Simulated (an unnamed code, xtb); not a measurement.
**Two isomers of C3H6OSi**

We compare a, `O=C/C=C\[SiH3]`, a singlet, with b, `O=C/C=C/[SiH3]`, a singlet. Both are isolated molecules in the gas phase, relaxed with B3LYP-D3(BJ)/def2-SVP; each stands in its lowest conformer found.

**Question.** Estimate E(b) − E(a) at the level CCSD(T)/def2-SVP + ΔMP2/def2-TZVPP.

**Answer.** Too close to call at this level: CCSD(T)/def2-SVP + ΔMP2/def2-TZVPP gives E(b) − E(a) = −0.036 eV.

How the difference moves with the method:

```tsv
level	geometry	E(b) − E(a) (eV)	departure from the last row (eV)	job, with rough time for the two
GFN2-xTB	GFN2-xTB	+0.177	+0.213	optimisation
HF/STO-3G	GFN2-xTB	−0.178	−0.142	single point, 0.22 s
r2SCAN-D4/def2-SVP	GFN2-xTB	−0.025	+0.011	single point, 1.9 s
B3LYP-D3(BJ)/def2-SVP	B3LYP-D3(BJ)/def2-SVP	+0.025	+0.060	optimisation, 22 s
HF/def2-SVP	B3LYP-D3(BJ)/def2-SVP	−0.059	−0.023	part of the CCSD(T) run
MP2/def2-SVP	B3LYP-D3(BJ)/def2-SVP	+0.003	+0.039	part of the CCSD(T) run
CCSD(T)/def2-SVP	B3LYP-D3(BJ)/def2-SVP	+0.007	+0.043	single point
CCSD(T)/def2-SVP + ΔMP2/def2-TZVPP	B3LYP-D3(BJ)/def2-SVP	−0.036		single point, 18 s
```

As drawn, both hold the same kinds of bond in the same numbers.

The largest departure from CCSD(T)/def2-SVP + ΔMP2/def2-TZVPP is that of GFN2-xTB, 0.213 eV. The last row adds to CCSD(T) the change of the MP2 difference between the two basis sets, here −0.043 eV.

With harmonic frequencies from B3LYP-D3(BJ)/def2-SVP (ideal gas, rigid rotor, one conformer each, 298.15 K, 1 atm): on the last row, ΔE + ΔZPE = −0.057, ΔH = −0.043, ΔG = −0.080 eV.

The correlated steps freeze 9 core orbitals. Codes used: unnamed code, xtb 6.7.1; the last row on 2 threads of Intel(R) Xeon(R) 6975P-C (Granite Rapids) on a shared host.
